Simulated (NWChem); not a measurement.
|  | SMILES | formula | geometry optimised at |
|---|---|---|---|
| A | [SbH]([TeH])[TeH] | SbH3Te2 | PBE-D3(BJ)/def2-SVP |
| B | [O+]#[C-]->[AuH] | CHAuO | PBE0/def2-SVP |
| C | [SeH][Cd][OH] | CdH2SeO | PBE0/def2-SVP |
| D | C[Se]O[SiH3] | CH6OSeSi | PBE-D3(BJ)/def2-SVP |

**Question.** Rank by dipole moment, lowest first, as NWChem gives it at PBE0/def2-SVP; def2 core potentials past Kr. Flexible species stand in one conformer each, which need not be the lowest.

**Answer.** A (1.16 D), C (1.49 D), D (1.93 D), B (2.73 D)
